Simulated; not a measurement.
Consider the redistribution: `CO[SiH2][SiH2]O` + `Cl[SiH2][SiH2][GeH3]` → `O[SiH2][SiH2][SiH2]Cl` + `CO[SiH2][GeH3]`.

Isolated molecules relaxed with PBE0-D4/def2-TZVP; ΔE leaves out vibrations. CCSD(T)/CBS adds triple-zeta CCSD(T) − MP2 to the extrapolated MP2 energy (def2 sets, frozen cores). For Ge outer-core shells are correlated without core-valence functions, which leaves a few kJ/mol of doubt a bond. Scalar relativity is left out up to krypton. One conformer a species, not always the lowest.

```
                species  HF/CBS(def2) energy (Eh)
      `CO[SiH2][SiH2]O`                -770.32758
 `Cl[SiH2][SiH2][GeH3]`               -3116.97170
`O[SiH2][SiH2][SiH2]Cl`               -1405.46029
       `CO[SiH2][GeH3]`               -2481.83808
```

(1) Work out ΔE.

Largest T1 diagnostic among the species: 0.012.

## Answers

(1) ΔE = (-1405.46029) + (-2481.83808) − (-770.32758) − (-3116.97170) = 0.00091 Eh = +2.4 kJ/mol. CCSD(T)/CBS gives -0.5 kJ/mol.

Wall time of a run on species here: PBE0-D4/def2-TZVP vibrational analysis, 2.8 min. It ran on 4 threads of Arm Neoverse V1. Shared host; development build.
